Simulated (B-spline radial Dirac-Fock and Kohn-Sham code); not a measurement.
## Radiative decay of the 3d5/2 hole in Bk

System: the Bk atom, configuration 1s2 2s2 2p6 3s2 3p6 3d10 4s2 4p6 4d10 4f14 5s2 5p6 5d10 5f9 6s2 6p6 7s2.

Calculated with a radial B-spline solver, using one-electron (LDA, Dirac) transition rates at Dirac-Fock energies.

```tsv
line	multipole	energy (eV)	rate (s⁻¹)	share (%)
M5-N3	E1	2875.0	9.31e+12	2.57
M5-N6	E1	3616.8	1.60e+13	4.41
M5-N7	E1	3631.7	3.13e+14	86.5
M5-O3	E1	3879.0	2.25e+12	0.621
M5-P3	E1	4108.5	3.36e+11	0.0927
M5-O6	E1	4126.4	1.03e+12	0.284
M5-O7	E1	4127.9	1.98e+13	5.47
```

The listed lines hold 100.0 % of the radiative rate. The radiative width is 0.238 eV in the length form and 0.239 eV in the velocity form; the two differ because the transition energies are not eigenvalue differences of the potential that gave the orbitals.
